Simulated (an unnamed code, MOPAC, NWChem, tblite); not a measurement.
## C4H14AuClP2 (SMILES C[PH](C)->[Au]([Cl])<-[PH](C)C): the dipole moment, rung by rung

C4H14AuClP2: 22 atoms, total charge 0, spin state singlet. SMILES: `C[PH](C)->[Au]([Cl])<-[PH](C)C`. The shape comes from GFN2-xTB, which is rough for such elements, and wasn't checked as a minimum. This is one conformer, not always the lowest.

```xyz
22

Au    0.1246    0.0132   -1.3728
P     1.8515    0.0046    0.0770
C     2.9705   -1.4309    0.0210
C     2.9874    1.4273    0.0260
H     1.5140    0.0040    1.4188
H     2.3897   -2.3354    0.1989
H     3.7608   -1.3427    0.7669
H     3.4082   -1.4874   -0.9767
H     3.4247    1.4831   -0.9718
H     2.4173    2.3377    0.2084
H     3.7771    1.3265    0.7708
P    -1.7539   -0.0007    0.7768
C    -2.7443    1.3926    0.1110
C    -2.7330   -1.3955    0.0972
H    -2.3502   -0.0095    2.0496
H    -2.3724    2.3330    0.5154
H    -3.7957    1.2664    0.3664
H    -2.6254    1.3929   -0.9723
H    -2.6144   -1.3837   -0.9861
H    -2.3533   -2.3369    0.4920
H    -3.7853   -1.2805    0.3539
Cl   -1.4978    0.0217   -2.9701
```

Each level gives the dipole moment (D). The values are calculated.

| level | kind | program | value (D) | CPU time |
| --- | --- | --- | --- | --- |
| GFN2-xTB | semi-empirical | tblite | 8.89 | – |
| PM6 | semi-empirical | MOPAC | 11.16 | – |
| PM7 | semi-empirical | MOPAC | 10.60 | – |
| GFN1-xTB | semi-empirical | tblite | 8.49 | – |
| HF/def2-SVP (core potential) | Hartree–Fock | unnamed code | 7.84 | 39 s |
| UGAM/def2-SVP (core potential) | GGA | NWChem | 6.96 | – |
| B3LYP/def2-SVP (core potential) | global hybrid | unnamed code | 7.01 | 54 s |
| PBE0/def2-SVP (core potential) | global hybrid | unnamed code | 7.12 | 57 s |
| MP2/def2-SVP (core potential) | perturbation theory | unnamed code | 7.24 | 1.8 min |

The values span 6.96 to 11.16 D. Times are those of the runs behind each value, whatever else they computed, on shared processors of several kinds: orders of magnitude only.

Hardware for the timed runs behind this: 1 to 8 threads of AMD EPYC 9R14 (Zen 4) or Intel Xeon 6975P-C (Granite Rapids). The hosts were shared with other jobs. The unnamed code was a development build.
